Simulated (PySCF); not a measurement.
A series of related molecules.

All values: PBE0/pcSseg-1 (PySCF) at GFN2-xTB geometries, gas phase, one conformer each.

**Question.** Rank by HOMO–LUMO gap, lowest first.
A. `C=CN1[C@@H](C)C[Si@@H]1[SiH3]`
B. `C=CN(CC)[SiH2][SiH3]`
C. `C=CN1[SiH2][SiH2]C[C@H]1C`
D. `C=CN([SiH2]C)C(C)C`
E. `CCN([SiH2][SiH3])C(C)C`
F. `C=CN([SiH2]O[SiH3])C(C)C`

**Answer.** A (4.90 eV), B (5.59 eV), C (5.77 eV), F (6.00 eV), E (6.31 eV), D (6.77 eV).

**Question.** Rank by LUMO energy, lowest first.
A. `C=C1[SiH2][SiH2]N1C(C)C`
B. `C(N(CC)[SiH2][SiH3])(C)C`
C. `C=CN([SiH2]C)C(C)C`
D. `C=CN(CC)[SiH2][SiH3]`
E. `C=CN1[C@@H](C)C[Si@@H]1[SiH3]`

**Answer.** E (-0.75 eV), D (-0.28 eV), A (-0.13 eV), B (0.18 eV), C (1.02 eV).

**Question.** Rank by the highest Hirshfeld charge on any atom, highest value first.
A. `C=CN([SiH2]S[SiH3])C(C)C`
B. `C=CN(CC)[SiH2][SiH3]`
C. `C=CN([SiH2]O[SiH3])C(C)C`
D. `CCN([SiH2][SiH3])C(C)C`
E. `C=CN([SiH2]C)C(C)C`
F. `C=CN(C(C)C)[Si@H]([SiH3])Cl`

**Answer.** C (+0.435 e), E (+0.377 e), A (+0.348 e), F (+0.317 e), B (+0.289 e), D (+0.273 e).

All values together:

```csv
SMILES,formula,μ (D),HOMO (eV),LUMO (eV),lowest IAO charge (e),highest IAO charge (e),lowest Hirshfeld charge (e),highest Hirshfeld charge (e)
C=CN(C(C)C)[Si@H]([SiH3])Cl,C5H14ClNSi2,1.51,-6.13,-0.38,-0.462 (N),+0.769 (Si),-0.153 (C),+0.317 (Si)
C=CN([SiH2]C)C(C)C,C6H15NSi,2.03,-5.75,1.02,-0.720 (C),+0.885 (Si),-0.211 (C),+0.377 (Si)
C=CN([SiH2]S[SiH3])C(C)C,C5H15NSSi2,0.20,-6.04,-0.04,-0.459 (N),+0.819 (Si),-0.170 (S),+0.348 (Si)
C=C1[SiH2][SiH2]N1C(C)C,C5H13NSi2,1.01,-5.83,-0.13,-0.437 (N),+0.572 (Si),-0.166 (C),+0.279 (Si)
C=CN([SiH2]O[SiH3])C(C)C,C5H15NOSi2,1.61,-5.85,0.15,-0.886 (O),+1.124 (Si),-0.292 (O),+0.435 (Si)
C=CN1[SiH2][SiH2]C[C@H]1C,C5H13NSi2,1.12,-5.89,-0.12,-0.525 (C),+0.572 (Si),-0.162 (C),+0.277 (Si)
CCN([SiH2][SiH3])C(C)C,C5H17NSi2,1.48,-6.13,0.18,-0.519 (N),+0.585 (Si),-0.170 (N),+0.273 (Si)
C=CN1[C@@H](C)C[Si@@H]1[SiH3],C5H13NSi2,1.67,-5.65,-0.75,-0.531 (C),+0.721 (Si),-0.168 (C),+0.323 (Si)
C=CN(CC)[SiH2][SiH3],C4H13NSi2,1.60,-5.87,-0.28,-0.442 (N),+0.580 (Si),-0.162 (C),+0.289 (Si)
```

Conformers: `[CH2:1]=[CH:2][N:3]([CH:4]([CH3:5])[CH3:6])[Si@H:7]([SiH3:8])[Cl:9]` with C1–C2–N3–C4 171°, C2–N3–C4–C5 69°, C2–N3–Si7–Si8 -52°; `[CH2:1]=[CH:2][N:3]([SiH2:4][CH3:5])[CH:6]([CH3:7])[CH3:8]` with C1–C2–N3–Si4 6°, C2–N3–Si4–C5 173°, C2–N3–C6–C7 59°; `[CH2:1]=[CH:2][N:3]([SiH2:4][S:5][SiH3:6])[CH:7]([CH3:8])[CH3:9]` with C1–C2–N3–Si4 0°, C2–N3–Si4–S5 -179°, N3–Si4–S5–Si6 178°, C2–N3–C7–C8 60°; `[CH2:1]=[C:2]1[SiH2:3][SiH2:4][N:5]1[CH:6]([CH3:7])[CH3:8]` with Si4–N5–C6–C7 90°; `[CH2:1]=[CH:2][N:3]([SiH2:4][O:5][SiH3:6])[CH:7]([CH3:8])[CH3:9]` with C1–C2–N3–Si4 4°, C2–N3–Si4–O5 177°, N3–Si4–O5–Si6 -121°, C2–N3–C7–C8 60°; `[CH2:1]=[CH:2][N:3]1[SiH2:4][SiH2:5][CH2:6][C@H:7]1[CH3:8]` with C1–C2–N3–Si4 -165°, C2–N3–Si4–Si5 -175°, N3–Si4–Si5–C6 7°, Si4–Si5–C6–C7 -28°, Si5–C6–C7–C8 -79°; `[CH3:1][CH2:2][N:3]([SiH2:4][SiH3:5])[CH:6]([CH3:7])[CH3:8]` with C1–C2–N3–Si4 111°, C2–N3–Si4–Si5 -148°, C2–N3–C6–C7 112°; `[CH2:1]=[CH:2][N:3]1[C@@H:4]([CH3:5])[CH2:6][Si@@H:7]1[SiH3:8]` with C1–C2–N3–C4 -177°; `[CH2:1]=[CH:2][N:3]([CH2:4][CH3:5])[SiH2:6][SiH3:7]` with C1–C2–N3–C4 -170°, C2–N3–C4–C5 83°, C2–N3–Si6–Si7 -62°.

Run times: 9 timed runs behind this (PBE0/pcSseg-1 NMR shielding; inputs of 20 to 25 atoms) needed 53 s to 2.1 min of wall time each (median 93 s), on one thread of Arm Neoverse N1. The hosts were shared with other jobs, which can slow a run.
